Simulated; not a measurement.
Fr54+, 33 electrons, occupied as [Ar] 3d10 4s2 4p3. All-electron calculation, Dirac Kohn-Sham, PBE, spin-unpolarised, spherical densities, point nucleus; open shells are shared between the two j in proportion to 2j + 1. Program: a radial shooting solver on a logarithmic mesh with Libxc functionals.

Normalised radial functions P(r) = r R(r) (large component), r in bohr:

```
   r/bohr * 3p1/2, o 3d3/2 (the largest magnitude, 2.74, reaches the edge; | marks zero, & curves that meet)
0.0006522                             o*
0.0008291                             o*
 0.001046                             o*
 0.001329                             o*
  0.00169                             o*
 0.002148                             o *
 0.002709                             o *
 0.003444                             o  *
 0.004378                             o  *
 0.005566                             o   *
 0.007019                             o     *
 0.008923                             o       *
  0.01134                             |o        *
  0.01442                             |o          *
  0.01819                             | o           *
  0.02312                             |  o            *
  0.02939                             |    o           *
  0.03736                             |       o      *
  0.04712                             |         * o
   0.0599                             | *             o
  0.07614                   *         |                     o
   0.0968         *                   |                         o
   0.1221  *                          |                          o
   0.1552  *                          |                       o
   0.1973         *                   |                 o
   0.2508                  *          |          o
   0.3163                        *    |    o
   0.4021                            *|o
   0.5111                             &
   0.6498                             &
   0.8195                             &
    1.042                             &
```

3p1/2: eigenvalue -7126.7 eV, 1 radial node at r = 0.0621 bohr, <r> = 0.148 bohr, 90 % of the charge inside 0.223 bohr. 3d3/2: eigenvalue -5968.2 eV, 0 radial nodes, <r> = 0.142 bohr, 90 % of the charge inside 0.219 bohr.

Cost: the run behind this took 0.13 s of wall time on one thread (processor not recorded).
